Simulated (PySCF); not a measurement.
sulfur atom (S), triplet; SCAN/pcseg-1 run with PySCF.

A correct input:

PySCF was given this input:
```python
from pyscf import gto, scf, dft

mol = gto.M(
    atom='''
S     0.00000000    0.00000000    0.00000000
''',
    basis='pcseg-1',
    spin=2,
    verbose=4,
)

mf = dft.UKS(mol)
mf.xc = 'scan'
mf.kernel()
mf.analyze()
```

It converges to -398.11917 Eh.

Edit:
```diff
 mf.xc = 'scan'
-mf.kernel()
-mf.analyze()
+mf.kernel
+print('E =', mf.e_tot)
```

Problem. Predict the outcome of the edited job.

Solution. mf.kernel was named but not called. No SCF is run; the script ends without an error and prints an energy of 0.

Edit:
```diff
-mf = dft.UKS(mol)
+mf = dft.RKS(mol)
 mf.xc = 'scan'
```

Problem. What happens when this is run?

Solution. A restricted method was typed for an open shell, so PySCF runs restricted open-shell Kohn–Sham (ROKS) instead. That is a valid method, but for this atom, with its partly filled 3p shell, the run doesn't converge in 50 cycles: `SCF not converged.`.

Edit:
```diff
     atom='''
+S     0.00000000    0.00000000    0.00000000
```

Problem. What does the program do after this edit?

Solution. The line of atom 1 was pasted twice. The program stops before any SCF cycle: `RuntimeError: Ill geometry`.

Edit:
```diff
 mf = dft.UKS(mol)
-mf.xc = 'scan'
+mf.xc_code = 'scan'
 mf.kernel()
```

Problem. What happens when this is run?

Solution. The functional was set on a name that is no attribute, so the default LDA ran. The wrong name itself raises no error. For this atom the highest filled and lowest empty beta 3p levels are nearly degenerate under LDA, and the run doesn't converge in 50 cycles: `SCF not converged.`.
